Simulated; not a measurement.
## Molecular dynamics of ClGaH6Si

input.yaml

```yaml
crystal:
  periodic: [false, false, false]
  atoms:
    - { symbol: Ga, position_ang: [-0.752808, -0.454011, -1.025217] }
    - { symbol: Si, position_ang: [0.65217, -0.164386, 1.06735] }
    - { symbol: H, position_ang: [0.083518, -1.077902, -2.173569] }
    - { symbol: H, position_ang: [-2.238728, -0.640612, -0.616693] }
    - { symbol: H, position_ang: [0.030156, 1.142549, -0.328334] }
    - { symbol: Cl, position_ang: [-0.534688, 2.0197, -1.42328] }
    - { symbol: H, position_ang: [1.998931, 0.460821, 1.010928] }
    - { symbol: H, position_ang: [-0.085206, 0.348544, 2.24906] }
    - { symbol: H, position_ang: [0.846755, -1.634801, 1.239754] }
basis:
  gaussian: { orbitals: def2-mTZVP }
hamiltonian:
  xc: r2scanh
md:
  timestep: 0.5
  n_steps: 200
  ensemble: nve
  temperature: 100.0
  initial_velocities: maxwell_boltzmann
  seed: 11996
```

Launched with:

```bash
$ dft run input.yaml --threads 4 --pin off --max-ram 5120MiB --backend cpu --events-out ev --progress --plain --runs-dir out
```

It starts at the highest image of a converged band, a first-order saddle point between two minima.

Output, in part (one step line in 4, the closing report, with atoms numbered from 0):

```
md step     0: t =     0.00 fs  T =   100.0 K  F+E_penalty+E_count = -72872.95883701 eV  E_kin = 0.090482 eV  conserved = -72872.86835501 eV  (24 SCF iters)
md step     4: t =     2.00 fs  T =    87.3 K  F+E_penalty+E_count = -72872.94724525 eV  E_kin = 0.078980 eV  conserved = -72872.86826530 eV  (23 SCF iters)
md step     8: t =     4.00 fs  T =    69.9 K  F+E_penalty+E_count = -72872.93146279 eV  E_kin = 0.063288 eV  conserved = -72872.86817476 eV  (23 SCF iters)
md step    12: t =     6.00 fs  T =    69.2 K  F+E_penalty+E_count = -72872.93081825 eV  E_kin = 0.062572 eV  conserved = -72872.86824666 eV  (22 SCF iters)
md step    16: t =     8.00 fs  T =    69.3 K  F+E_penalty+E_count = -72872.93098140 eV  E_kin = 0.062669 eV  conserved = -72872.86831196 eV  (23 SCF iters)
md step    20: t =    10.00 fs  T =    55.4 K  F+E_penalty+E_count = -72872.91833561 eV  E_kin = 0.050102 eV  conserved = -72872.86823406 eV  (25 SCF iters)
md step    24: t =    12.00 fs  T =    46.1 K  F+E_penalty+E_count = -72872.90982248 eV  E_kin = 0.041670 eV  conserved = -72872.86815246 eV  (23 SCF iters)
md step    28: t =    14.00 fs  T =    59.7 K  F+E_penalty+E_count = -72872.92225003 eV  E_kin = 0.054013 eV  conserved = -72872.86823687 eV  (23 SCF iters)
md step    32: t =    16.00 fs  T =    77.3 K  F+E_penalty+E_count = -72872.93828357 eV  E_kin = 0.069972 eV  conserved = -72872.86831197 eV  (23 SCF iters)
md step    36: t =    18.00 fs  T =    81.6 K  F+E_penalty+E_count = -72872.94205120 eV  E_kin = 0.073818 eV  conserved = -72872.86823287 eV  (23 SCF iters)
md step    40: t =    20.00 fs  T =    88.9 K  F+E_penalty+E_count = -72872.94866708 eV  E_kin = 0.080475 eV  conserved = -72872.86819195 eV  (23 SCF iters)
md step    44: t =    22.00 fs  T =   109.4 K  F+E_penalty+E_count = -72872.96723985 eV  E_kin = 0.098987 eV  conserved = -72872.86825279 eV  (23 SCF iters)
md step    48: t =    24.00 fs  T =   129.4 K  F+E_penalty+E_count = -72872.98536231 eV  E_kin = 0.117079 eV  conserved = -72872.86828352 eV  (25 SCF iters)
md step    52: t =    26.00 fs  T =   141.0 K  F+E_penalty+E_count = -72872.99581970 eV  E_kin = 0.127577 eV  conserved = -72872.86824238 eV  (23 SCF iters)
md step    56: t =    28.00 fs  T =   153.7 K  F+E_penalty+E_count = -72873.00727079 eV  E_kin = 0.139066 eV  conserved = -72872.86820480 eV  (23 SCF iters)
md step    60: t =    30.00 fs  T =   175.8 K  F+E_penalty+E_count = -72873.02727059 eV  E_kin = 0.159026 eV  conserved = -72872.86824420 eV  (25 SCF iters)
md step    64: t =    32.00 fs  T =   199.0 K  F+E_penalty+E_count = -72873.04832211 eV  E_kin = 0.180055 eV  conserved = -72872.86826698 eV  (25 SCF iters)
md step    68: t =    34.00 fs  T =   218.8 K  F+E_penalty+E_count = -72873.06624544 eV  E_kin = 0.198017 eV  conserved = -72872.86822874 eV  (25 SCF iters)
md step    72: t =    36.00 fs  T =   244.1 K  F+E_penalty+E_count = -72873.08905966 eV  E_kin = 0.220846 eV  conserved = -72872.86821372 eV  (24 SCF iters)
md step    76: t =    38.00 fs  T =   280.0 K  F+E_penalty+E_count = -72873.12152288 eV  E_kin = 0.253313 eV  conserved = -72872.86821027 eV  (25 SCF iters)
md step    80: t =    40.00 fs  T =   327.1 K  F+E_penalty+E_count = -72873.16419848 eV  E_kin = 0.295961 eV  conserved = -72872.86823791 eV  (25 SCF iters)
md step    84: t =    42.00 fs  T =   378.3 K  F+E_penalty+E_count = -72873.21056114 eV  E_kin = 0.342262 eV  conserved = -72872.86829911 eV  (25 SCF iters)
md step    88: t =    44.00 fs  T =   420.9 K  F+E_penalty+E_count = -72873.24916889 eV  E_kin = 0.380859 eV  conserved = -72872.86830995 eV  (25 SCF iters)
md step    92: t =    46.00 fs  T =   454.6 K  F+E_penalty+E_count = -72873.27962554 eV  E_kin = 0.411333 eV  conserved = -72872.86829298 eV  (25 SCF iters)
md step    96: t =    48.00 fs  T =   484.1 K  F+E_penalty+E_count = -72873.30637754 eV  E_kin = 0.438046 eV  conserved = -72872.86833123 eV  (25 SCF iters)
md step   100: t =    50.00 fs  T =   499.9 K  F+E_penalty+E_count = -72873.32073434 eV  E_kin = 0.452352 eV  conserved = -72872.86838245 eV  (25 SCF iters)
md step   104: t =    52.00 fs  T =   488.2 K  F+E_penalty+E_count = -72873.31007061 eV  E_kin = 0.441713 eV  conserved = -72872.86835764 eV  (24 SCF iters)
md step   108: t =    54.00 fs  T =   453.6 K  F+E_penalty+E_count = -72873.27874744 eV  E_kin = 0.410466 eV  conserved = -72872.86828186 eV  (25 SCF iters)
md step   112: t =    56.00 fs  T =   415.5 K  F+E_penalty+E_count = -72873.24421713 eV  E_kin = 0.375965 eV  conserved = -72872.86825215 eV  (25 SCF iters)
md step   116: t =    58.00 fs  T =   382.0 K  F+E_penalty+E_count = -72873.21390968 eV  E_kin = 0.345612 eV  conserved = -72872.86829787 eV  (25 SCF iters)
md step   120: t =    60.00 fs  T =   342.9 K  F+E_penalty+E_count = -72873.17858570 eV  E_kin = 0.310290 eV  conserved = -72872.86829564 eV  (25 SCF iters)
md step   124: t =    62.00 fs  T =   299.6 K  F+E_penalty+E_count = -72873.13925590 eV  E_kin = 0.271069 eV  conserved = -72872.86818701 eV  (25 SCF iters)
md step   128: t =    64.00 fs  T =   275.1 K  F+E_penalty+E_count = -72873.11712547 eV  E_kin = 0.248943 eV  conserved = -72872.86818279 eV  (25 SCF iters)
md step   132: t =    66.00 fs  T =   270.0 K  F+E_penalty+E_count = -72873.11256671 eV  E_kin = 0.244276 eV  conserved = -72872.86829118 eV  (25 SCF iters)
md step   136: t =    68.00 fs  T =   260.5 K  F+E_penalty+E_count = -72873.10401280 eV  E_kin = 0.235734 eV  conserved = -72872.86827846 eV  (24 SCF iters)
md step   140: t =    70.00 fs  T =   248.9 K  F+E_penalty+E_count = -72873.09344181 eV  E_kin = 0.225246 eV  conserved = -72872.86819561 eV  (25 SCF iters)
md step   144: t =    72.00 fs  T =   253.8 K  F+E_penalty+E_count = -72873.09786677 eV  E_kin = 0.229658 eV  conserved = -72872.86820907 eV  (25 SCF iters)
md step   148: t =    74.00 fs  T =   271.3 K  F+E_penalty+E_count = -72873.11377618 eV  E_kin = 0.245474 eV  conserved = -72872.86830192 eV  (24 SCF iters)
md step   152: t =    76.00 fs  T =   278.8 K  F+E_penalty+E_count = -72873.12058436 eV  E_kin = 0.252259 eV  conserved = -72872.86832531 eV  (24 SCF iters)
md step   156: t =    78.00 fs  T =   272.1 K  F+E_penalty+E_count = -72873.11442516 eV  E_kin = 0.246201 eV  conserved = -72872.86822403 eV  (24 SCF iters)
md step   160: t =    80.00 fs  T =   274.7 K  F+E_penalty+E_count = -72873.11680243 eV  E_kin = 0.248592 eV  conserved = -72872.86821041 eV  (22 SCF iters)
md step   164: t =    82.00 fs  T =   290.1 K  F+E_penalty+E_count = -72873.13076993 eV  E_kin = 0.262450 eV  conserved = -72872.86831970 eV  (25 SCF iters)
md step   168: t =    84.00 fs  T =   293.7 K  F+E_penalty+E_count = -72873.13408760 eV  E_kin = 0.265770 eV  conserved = -72872.86831752 eV  (24 SCF iters)
md step   172: t =    86.00 fs  T =   285.0 K  F+E_penalty+E_count = -72873.12613513 eV  E_kin = 0.257912 eV  conserved = -72872.86822297 eV  (25 SCF iters)
md step   176: t =    88.00 fs  T =   285.2 K  F+E_penalty+E_count = -72873.12626448 eV  E_kin = 0.258045 eV  conserved = -72872.86821980 eV  (22 SCF iters)
md step   180: t =    90.00 fs  T =   295.7 K  F+E_penalty+E_count = -72873.13583054 eV  E_kin = 0.267540 eV  conserved = -72872.86829091 eV  (25 SCF iters)
md step   184: t =    92.00 fs  T =   300.4 K  F+E_penalty+E_count = -72873.14015174 eV  E_kin = 0.271848 eV  conserved = -72872.86830377 eV  (25 SCF iters)
md step   188: t =    94.00 fs  T =   296.3 K  F+E_penalty+E_count = -72873.13636462 eV  E_kin = 0.268111 eV  conserved = -72872.86825390 eV  (25 SCF iters)
md step   192: t =    96.00 fs  T =   295.0 K  F+E_penalty+E_count = -72873.13511698 eV  E_kin = 0.266883 eV  conserved = -72872.86823362 eV  (25 SCF iters)
md step   196: t =    98.00 fs  T =   300.6 K  F+E_penalty+E_count = -72873.14027927 eV  E_kin = 0.271997 eV  conserved = -72872.86828232 eV  (24 SCF iters)
md step   200: t =   100.00 fs  T =   301.5 K  F+E_penalty+E_count = -72873.14111341 eV  E_kin = 0.272798 eV  conserved = -72872.86831559 eV  (25 SCF iters)
Total energy: -72873.14112674 eV, -2678.0385412186 hartree
Atom 0 at    -0.730857    -0.637870    -0.940624 Å, force     0.048237     0.281485     0.077066 eV/Å
Atom 1 at     0.577547    -0.284386     1.032824 Å, force    -0.086792    -0.594093     0.370897 eV/Å
Atom 2 at    -0.110713    -1.484135    -2.108014 Å, force    -0.036241     0.117434    -0.077916 eV/Å
Atom 3 at    -2.243857    -0.248349    -0.925932 Å, force    -0.116184    -0.051984    -0.101321 eV/Å
Atom 4 at     0.524607     2.869197    -2.132032 Å, force    -0.036987    -0.072804     0.051459 eV/Å
Atom 5 at    -0.524377     2.435303    -1.503978 Å, force     0.014538    -0.007722    -0.106089 eV/Å
Atom 6 at     1.692794     0.703303     1.048361 Å, force    -0.160922     0.121499    -0.036181 eV/Å
Atom 7 at    -0.272288    -0.181386     2.279212 Å, force     0.251203     0.220713    -0.303288 eV/Å
Atom 8 at     1.243029    -1.615302     1.168286 Å, force     0.123148    -0.014529     0.125374 eV/Å
Dipole moment:     0.214332     0.364660    -0.307330 e Å
```

The run went to its last step. The conserved energy stayed within 0.023 meV per atom of its start (net change 0.0043 meV per atom), so the integration is sound. The kinetic energy rose, since the run started high on the potential surface and went downhill. It ends in pieces (ClH + GaH5Si), so much of that is their flight and rotation, not heat. A run of 0.1 ps of so small a system gives no equilibrium averages. The orbitals stay closed-shell, which can raise the energy where a bond breaks towards radicals; this wasn't checked here.

Between its relaxed ends the band would form Si2–H5 and break Ga1–Si2, H5–Cl6. These pairs go: Si2–H5 2.01 → 4.47 Å, Ga1–Si2 2.54 → 2.39 Å, H5–Cl6 1.51 → 1.30 Å. In the last frame they stand as before the step (other bonds may differ from the relaxed reactants and products). Also parted: Ga1–H5 1.91 → 3.91 Å, Ga1–Cl6 2.52 → 3.13 Å. It ends as ClH + GaH5Si. Pairs count as bonded within 1.25 times the sum of covalent radii (0.12 Å more for H–H).

Last frame:

```xyz
9
Properties=species:S:1:pos:R:3
Ga -0.731 -0.638 -0.941
Si 0.578 -0.284 1.033
H -0.111 -1.484 -2.108
H -2.244 -0.248 -0.926
H 0.525 2.869 -2.132
Cl -0.524 2.435 -1.504
H 1.693 0.703 1.048
H -0.272 -0.181 2.279
H 1.243 -1.615 1.168
```

Run time: 12 min on 4 threads of Arm Neoverse N1 (shared host), peak memory 0.24 GiB.
